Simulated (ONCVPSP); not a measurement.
**Wu-Cohen ONCV dataset for lanthanum (La), scalar-relativistic all-electron reference.**

ONCVPSP 4.0.1 was run on this input:

```
# ATOM AND REFERENCE CONFIGURATION
# atsym  z   nc   nv     iexc    psfile
  La 57.00    9    4  -118130      upf
#
#   n    l    f
    1    0    2.00
    2    0    2.00
    2    1    6.00
    3    0    2.00
    3    1    6.00
    3    2   10.00
    4    0    2.00
    4    1    6.00
    4    2   10.00
    5    0    2.00
    5    1    6.00
    5    2    1.00
    6    0    1.50
#
# PSEUDOPOTENTIAL AND OPTIMIZATION
# lmax
    3
#
#   l,   rc,      ep,       ncon, nbas, qcut
    0    2.60    0.00    3    6    4.80
    1    2.30    0.00    3    7    5.40
    2    3.75    0.00    3    8    3.40
    3    3.85    0.17    4    8    2.70
#
# LOCAL POTENTIAL
# lloc, lpopt,  rc(5),   dvloc0
    4    5    1.75    0.00
#
# VANDERBILT-KLEINMAN-BYLANDER PROJECTORs
# l, nproj, debl
    0    2    2.30
    1    2    0.50
    2    2    2.60
    3    2    2.70
#
# MODEL CORE CHARGE
# icmod, fcfact, rcfact
    2    0.40    1.15
#
# LOG DERIVATIVE ANALYSIS
# epsh1, epsh2, depsh
   -3.00    5.00    0.02
#
# OUTPUT GRID
# rlmax, drl
    6.00    0.01
#
# TEST CONFIGURATIONS
# ncnf
    4
# nvcnf
#   n    l    f
    4
    5    0    2.00
    5    1    6.00
    5    2    1.00
    6    0    2.00
#
    4
    5    0    2.00
    5    1    6.00
    5    2    1.00
    6    0    1.00
#
    4
    5    0    2.00
    5    1    6.00
    5    2    1.00
    6    0    0.00
#
    5
    5    0    2.00
    5    1    6.00
    5    2    0.00
    6    0    1.00
    4    3    1.00
#
```

Command:

```bash
oncvpsp.x < La.dat > La.out
```

Resulting log (shortened: citation, most of the input echo, consistency checks and plot data are left out):

```
[... start of the log left out ...]
         0.00010     0.00272        5.14
         0.00001     0.00027        6.00

Calculating optimized projector #   2

 for l=   2

    Fraction of norm inside rc  0.189489
    Optimizing pswf for qcut=   3.40 a_B^-1,  ecut=   5.76 Ha
    Residual kinetic energy error=  1.59D-03 Ha

    Energy error per electron        Cutoff
         Ha          eV             Ha
         0.01000     0.27211        5.14
         0.00100     0.02721        6.35
         0.00010     0.00272       23.52
         0.00001     0.00027       46.38

WARNING wellstate: localized bound state found for n= 4 l= 3
WARNING this state with energy -0.26352642
WARNING will be used for the first projector

   Wellstate for l =  3  n =  9
     eigenvalue =   2.4365
     asymptotic potential =   2.9365
     half-point radius =  7.1765

Calculating optimized projector #   1

 for l=   3

    Fraction of norm inside rc  0.993497
    Optimizing pswf for qcut=   2.70 a_B^-1,  ecut=   3.63 Ha
    Residual kinetic energy error=  1.57D-01 Ha
 ERROR pspot:  first pseudo wave function has node,          program will stop
 ERROR pspot: try changing psp parameters for this l
```

The run stopped because the optimised pseudo-wave of the first projector has a node, so the radial equation cannot be inverted for a potential.

The run took about 1.5 s on one core of a shared server CPU.
